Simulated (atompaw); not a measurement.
**nickel PAW (atompaw): all-electron and pseudo phase curves**

* Element: Ni (Z = 28)
* Generator: atompaw 4.2.0.5
* Type: PAW
* Functional: PBE
* Relativity: scalar-relativistic
* Frozen core: [Ne]
* Valence charge: 18
* Reference configuration: 3s2 3p6 3d8 4s2 4p0
* Partial waves: 3s (bound): rc 1.05 bohr; 4s (bound): rc 1.60 bohr; 3p (bound): rc 1.35 bohr; 4p (bound, empty): rc 1.75 bohr; 3d (bound): rc 1.75 bohr; 3d channel at 1 Ry: rc 1.75 bohr; 4f channel at -0.05 Ry: rc 1.65 bohr; 4f channel at 2.15 Ry: rc 1.65 bohr
* Local potential: ultrasoft scheme with l = 4 at 0 Ry, radius 1.45 bohr
* Core correction: smooth core density matched at 1.05 bohr
* Augmentation charge: besselshape compensation charge, radius 1.40 bohr; PAW radius 1.75 bohr; waves and projectors: custom polynom vanderbiltortho

The phase is arctan(r·u′/u) with u = r·R(r), unwrapped; energies in Ry, scanned from -10 to 5 Ry. A pole is an energy at which the radial function vanishes at the test radius. The pseudo phase is shifted by a multiple of π to meet the all-electron one at the reference energy, and phase errors are pseudo minus all-electron; the curves can meet again beyond the range given. Levels narrower than the energy grid can be missing from the lists of poles.

```csv
channel,radius (bohr),reference energy (Ry),"poles, all-electron","poles, pseudo",unbroken range about the reference energy with phases within 0.05 rad,phase error 1 Ry above the reference energy (rad)
s,1.75,-0.41,-8.05,-8.05,the whole range,-0.001
p,1.75,-0.09,-5.06,-5.06,the whole range,+0.001
d,1.75,-0.65,-0.12,-0.12,below 3.8,+0.000
f,1.75,-0.05,none,none,the whole range,+0.000
```

Phases in the s channel:

| E (Ry) | all-electron | pseudo |
| --- | --- | --- |
| -10.00 | 1.355 | 1.355 |
| -9.76 | 1.348 | 1.348 |
| -9.52 | 1.340 | 1.340 |
| -9.28 | 1.329 | 1.329 |
| -9.04 | 1.312 | 1.312 |
| -8.80 | 1.284 | 1.284 |
| -8.56 | 1.216 | 1.216 |
| -8.32 | 0.722 | 0.722 |
| -8.08 | -1.543 | -1.543 |
| -7.84 | -1.684 | -1.684 |
| -7.60 | -1.726 | -1.726 |
| -7.36 | -1.748 | -1.748 |
| -7.12 | -1.763 | -1.763 |
| -6.88 | -1.774 | -1.774 |
| -6.64 | -1.784 | -1.784 |
| -6.40 | -1.792 | -1.792 |
| -6.16 | -1.801 | -1.801 |
| -5.92 | -1.809 | -1.809 |
| -5.68 | -1.817 | -1.817 |
| -5.44 | -1.825 | -1.825 |
| -5.20 | -1.833 | -1.833 |
| -4.96 | -1.842 | -1.842 |
| -4.72 | -1.851 | -1.852 |
| -4.48 | -1.861 | -1.861 |
| -4.24 | -1.872 | -1.872 |
| -4.00 | -1.883 | -1.883 |
| -3.76 | -1.896 | -1.896 |
| -3.52 | -1.909 | -1.909 |
| -3.28 | -1.924 | -1.925 |
| -3.04 | -1.941 | -1.941 |
| -2.80 | -1.960 | -1.960 |
| -2.56 | -1.980 | -1.981 |
| -2.32 | -2.004 | -2.004 |
| -2.08 | -2.031 | -2.032 |
| -1.84 | -2.063 | -2.063 |
| -1.60 | -2.100 | -2.100 |
| -1.36 | -2.144 | -2.144 |
| -1.12 | -2.197 | -2.197 |
| -0.88 | -2.262 | -2.262 |
| -0.64 | -2.342 | -2.342 |
| -0.40 | -2.442 | -2.442 |
| -0.16 | -2.569 | -2.569 |
| 0.08 | -2.728 | -2.728 |
| 0.32 | -2.923 | -2.924 |
| 0.56 | -3.149 | -3.149 |
| 0.80 | -3.386 | -3.387 |
| 1.04 | -3.610 | -3.612 |
| 1.28 | -3.805 | -3.806 |
| 1.52 | -3.963 | -3.965 |
| 1.76 | -4.089 | -4.091 |
| 2.00 | -4.189 | -4.191 |
| 2.24 | -4.269 | -4.271 |
| 2.48 | -4.333 | -4.335 |
| 2.72 | -4.386 | -4.389 |
| 2.96 | -4.430 | -4.433 |
| 3.20 | -4.468 | -4.470 |
| 3.44 | -4.500 | -4.502 |
| 3.68 | -4.528 | -4.530 |
| 3.92 | -4.552 | -4.555 |
| 4.16 | -4.573 | -4.576 |
| 4.40 | -4.593 | -4.596 |
| 4.64 | -4.610 | -4.613 |
| 4.88 | -4.626 | -4.629 |

The atompaw run behind this needed 9.2 s of wall time on one thread (processor not recorded).
